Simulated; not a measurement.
The numbers below are computed, except where a source is named.
Q: These are the eigenvalues of the occupied orbitals of an atom or ion with whole-number occupations (Ry). Code: a radial shooting solver on a logarithmic mesh with Libxc functionals. Model: Dirac Kohn-Sham, PBEsol, spin-unpolarised, spherical densities, finite nucleus; Fermi nuclear charge, rms radius of each element as measured or else 0.836 A^(1/3) + 0.57 fm.

| orbital | eigenvalue |
|---|---|
| 1s1/2 | -6836.272 |
| 2s1/2 | -1233.338 |
| 2p1/2 | -1186.278 |
| 2p3/2 | -1005.854 |
| 3s1/2 | -299.7529 |
| 3p1/2 | -278.3012 |
| 3p3/2 | -237.7702 |
| 3d3/2 | -202.4610 |
| 3d5/2 | -193.8981 |
| 4s1/2 | -70.15269 |
| 4p1/2 | -60.75676 |
| 4p3/2 | -50.69427 |
| 4d3/2 | -35.37030 |
| 4d5/2 | -33.49221 |
| 4f5/2 | -13.55488 |
| 5s1/2 | -13.20727 |
| 4f7/2 | -13.11543 |
| 5p1/2 | -9.89128 |
| 5p3/2 | -7.89055 |
| 5d3/2 | -3.20955 |
| 5d5/2 | -2.95544 |
| 6s1/2 | -1.83294 |
| 6p1/2 | -1.10923 |
| 6p3/2 | -0.90077 |

Which element is it, and in what charge state? The configuration may be excited. Open shells, if any, are shared by 2j + 1.

A: Z = 84, polonium, charge +1: Po+ in [Hg] 6p3. The list shows which subshells hold electrons but not how many an open one holds; the 1s level, -3418.1 hartree, gives Z - s = 82.7 by -(Z - s)^2/2, which with screening and relativity narrows Z to a few neighbours, and the depths of the outer levels then fix element, charge and occupations together.

Run time: the calculation behind this took 0.22 s (wall time) on one thread (processor not recorded).
